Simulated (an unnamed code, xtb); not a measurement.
Pulling on the Se3–H4 bond in FHMgSe (SMILES [F][Mg][SeH]) (multiplicity 1 held, fragments rigid). Energies count from the point at 1.475 Å.
Geometry at that point (charge 0, multiplicity 1):
```xyz
4

Mg     0.5347    -1.0479     0.3436
F      1.2991    -2.5474     0.8409
Se    -0.5067     1.0061    -0.3739
H     -0.8817     1.2936     1.0230
```

R- and RO- levels are restricted; in cc, def2 and unpolarised 6-31G sets they are followed outwards from rest. Unrestricted levels (U-) break spin symmetry where that is lower. Curves can end on different states.

Cores are frozen in the correlated methods. Filled d and f shells under p-block atoms count as core.

Run with the unnamed code (Gaussian basis) for Hartree–Fock, density functionals and correlated methods; xtb for the GFN methods. Each number belongs to the level named beside it. The GFN methods have no spin term and hold the electronic entropy of 300 K.

**Question.** One of these levels gives 242.7 kJ/mol for the energy at R = 4.719 Å. Which one is it?
(A) U-HF/def2-SVP
(B) R-CCSD(T)/def2-SVP
(C) GFN2-xTB
(D) R-HF/def2-SVP

**Answer.** A, U-HF/def2-SVP. The others give 340.3 (GFN2-xTB), 715.3 (R-HF/def2-SVP), 299.5 (R-CCSD(T)/def2-SVP). This far out on the curve restricted coupled cluster breaks down (largest doubles amplitude 0.88), so the R-CCSD(T) value reflects a failure of the method and is not the bond's true energy.

Doubts at one or more of the structures used: a restricted determinant that unrestricted orbitals would lower (R-HF/def2-SVP, R-CCSD(T)/def2-SVP); a spin-contaminated determinant (U-HF/def2-SVP); other coupled-cluster roots lie near (R-CCSD(T)/def2-SVP).

The unnamed code is an electronic-structure program.
